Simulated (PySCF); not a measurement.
Computed spin Hamiltonian

Compound: C5H5O2 (doublet state).
Structure used (GFN2-xTB), in Å, numbered top down from 1:
```
atom  x, y, z in Å
C1     2.8361    0.8394    0.3339
C2     2.0327   -0.0451    0.1116
C3     1.1196   -1.0298   -0.1321
C4    -0.3017   -0.8495    0.0807
O5    -1.1364   -1.7092   -0.1099
O6    -0.6022    0.3932    0.5176
C7    -1.9738    0.6458    0.7625
H8     3.5332    1.5999    0.5256
H9     1.4443   -1.9940   -0.4909
H10   -2.3113    0.0919    1.6421
H11   -2.5788    0.3409   -0.0947
H12   -2.0605    1.7159    0.9340
```

The hyperfine couplings belong to this conformer and change with its torsions.

As a line formula: `COC(C=C=[CH])=O` [radical].

Method: PySCF 2.14.0, UKS B3LYP, pcH-1 on C H O, non-relativistic, mean-field spin-orbit, GIAO. One conformer (not necessarily the lowest) at the GFN2-xTB geometry, without solvent, vibrations or thermal averaging. A GFN2-xTB geometry isn't a minimum of the functional, and hyperfine couplings can be far from their values at a DFT geometry. The SCF solution wasn't tested for stability.

```
g1, g2, g3                      : 2.00215, 2.00350, 2.00447
g_iso                           : 2.00338
Form of g                       : rhombic: the two nearest values differ by 42 % of g3 − g1
⟨S²⟩                            : 0.7685 (exact 0.7500)
α and β electrons               : 26, 25
HOMO–LUMO gap, α and β orbitals : 6.67, 3.89 eV
```

Hyperfine couplings atom by atom, in G; T1 to T3 are the principal values of the dipolar part (MHz turned into gauss with g_iso; 10 G = 1 mT):

| atom | isotope | a_iso | T1 | T2 | T3 | Mulliken spin population |
| --- | --- | --- | --- | --- | --- | --- |
| C1 | 13C | 14.8 | -15.1 | -11.4 | 26.5 | 0.52 |
| C2 | 13C | -21.2 | -6.4 | -0.8 | 7.3 | -0.23 |
| C3 | 13C | 20.0 | -19.5 | -19.3 | 38.8 | 0.68 |
| C4 | 13C | -12.2 | -2.1 | 0.5 | 1.6 | -0.06 |
| O5 | 17O | -3.1 | -14.7 | 7.3 | 7.4 | 0.13 |
| O6 | 17O | 0.6 | -2.3 | 1.0 | 1.4 | 0.02 |
| C7 | 13C | -0.5 | -0.1 | 0.0 | 0.1 | 0.00 |
| H8 | 1H | -14.1 | -6.6 | -0.7 | 7.4 | -0.02 |
| H9 | 1H | -17.1 | -8.7 | -0.6 | 9.3 | -0.03 |
| H10 | 1H | 2.3 | -0.4 | -0.2 | 0.6 | 0.00 |
| H11 | 1H | 1.4 | -0.5 | -0.2 | 0.7 | 0.00 |
| H12 | 1H | 0.1 | -0.3 | -0.2 | 0.5 | 0.00 |

Largest spin populations (Mulliken): C3 (+0.68), C1 (+0.52), C2 (-0.23) and O5 (+0.13). The angles at C3 add up to 360.0°, so it is planar; its axial dipolar tensor and the negative coupling of its proton fit spin in a p orbital normal to that plane.

C1, the radical centre as drawn in `[CH]=C=CC(=O)OC`, holds a spin population of +0.52 out of 1.

Axes: g2 points within 4° of the C3–H9 bond.

Under fast tumbling the dipolar parts average out, and these isotropic splittings remain: 1 × 1H (H9, I = 1/2, 2 lines) with 1.71 mT, 1 × 1H (H8, I = 1/2, 2 lines) with 1.41 mT and 3 × 1H (H10/H11/H12, I = 1/2, 4 lines) with 0.13 mT.

Nuclei that the bonding pattern makes equivalent are averaged, as if the motion that swaps them (rotation, inversion, ring flip) were fast. The three 1H nuclei of mean +3.5 MHz run from 0.2 to 6.3 MHz in the frozen geometry.

The 17O coupling of O5 (-8.8 MHz) shows only in satellite lines or after enrichment, since that isotope makes up about 0.038 % of natural oxygen.

The 13C coupling of C2 (-59.5 MHz) shows only in satellite lines or after enrichment, since that isotope makes up about 1.07 % of natural carbon.

The PySCF run behind this (12 atoms in its input) took 42 s of wall time on one thread (processor not recorded).
